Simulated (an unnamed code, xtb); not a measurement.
Stretching the O2–H3 bond in HLiO (SMILES [Li][OH]) (multiplicity 1 held, fragments rigid). Energies count from the point at 0.951 Å.
Geometry at that point (charge 0, multiplicity 1):
```xyz
3

Li     0.000     0.000    -1.259
O      0.000     0.000     0.314
H      0.000     0.000     1.265
```

```
level             energy at R = 3.044 Å (kJ/mol)  minus FCI/6-31G  cost
----------------  ------------------------------  ---------------  ----
GFN2-xTB                                   620.8            148.3     -
R-HF/6-31G                                 919.5            447.0     -
U-HF/6-31G                                 367.2           -105.3     -
R-MP2/6-31G                                624.3            151.8     -
U-MP2/6-31G                                481.3              8.8     -
R-SCS-MP2/6-31G                            581.6            109.1     -
U-SCS-MP2/6-31G                            480.0              7.5     -
R-CCSD/6-31G                               511.7             39.2     -
U-CCSD/6-31G                               469.2             -3.4     -
R-CCSD(T)/6-31G                            427.1            -45.4    ×1
U-CCSD(T)/6-31G                            471.1             -1.5     -
R-CCSDT/6-31G                              478.3              5.8     -
R-CCSDT(Q)/6-31G                           471.9             -0.6    ×3
FCI/6-31G                                  472.5              0.0     -
```

 Full CI is exact for the correlated electrons in its own basis alone.

The rows run from 367.2 (U-HF/6-31G) to 919.5 kJ/mol (R-HF/6-31G). At 3.044 Å R-CCSD ends 39.2 kJ/mol above full CI and R-CCSD(T), whose perturbative triples overshoot, 45.4 kJ/mol below it: both are failures of these methods on a closed-shell reference as the bond breaks, not the bond's true energy.

R- and RO- levels are restricted; in cc, def2 and unpolarised 6-31G sets they are followed outwards from rest. Unrestricted levels (U-) break spin symmetry where that is lower. Full CI gives the lowest state of the spin. Curves can end on different states.

Frozen-core correlation.

Doubts at one or more of the structures used: a restricted determinant that unrestricted orbitals would lower (R-HF/6-31G, R-MP2/6-31G, R-SCS-MP2/6-31G, R-CCSD/6-31G, R-CCSD(T)/6-31G, R-CCSDT/6-31G, R-CCSDT(Q)/6-31G); a spin-contaminated determinant (U-HF/6-31G, U-MP2/6-31G, U-SCS-MP2/6-31G, U-CCSD/6-31G, U-CCSD(T)/6-31G); other coupled-cluster roots lie near (R-CCSD/6-31G, R-CCSD(T)/6-31G, R-CCSDT/6-31G, R-CCSDT(Q)/6-31G); T1 above 0.05 (R-CCSD/6-31G, R-CCSD(T)/6-31G, R-CCSDT/6-31G, R-CCSDT(Q)/6-31G).

The values were computed with the unnamed code with Gaussian orbitals; xtb for the GFN methods. Values without a source in brackets are computed. The GFN methods have no spin term and hold the electronic entropy of 300 K.

Costs are rough ratios of core time to R-CCSD(T)/6-31G (about 1.3 s over the structures, on one shared machine); a dash marks a level with no comparable run of its own.
